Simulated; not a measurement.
Species: H₅AlNSi, SMILES `[AlH2][N+][SiH3]` (charge 1, multiplicity 3).

**Question.** Give a relaxed geometry from B3LYP-D3(BJ)/def2-TZVP.

**Answer.** One answer among several that fit: the end point of this relaxation (other conformers can exist; outside a Z-matrix the atoms follow the SMILES, hydrogens last).
Bond lengths (Å): Al1–N2 1.924, Al1–H4 1.558, Al1–H5 1.558, N2–Si3 1.787, Si3–H6 1.481, Si3–H7 1.476, Si3–H8 1.478. Angles (°): N2–Al1–H4 109.1, N2–Al1–H5 109.3, H4–Al1–H5 141.6, Al1–N2–Si3 178.9, N2–Si3–H6 102.3, N2–Si3–H7 104.5, N2–Si3–H8 103.6, H6–Si3–H7 114.7, H6–Si3–H8 114.4, H7–Si3–H8 115.2.
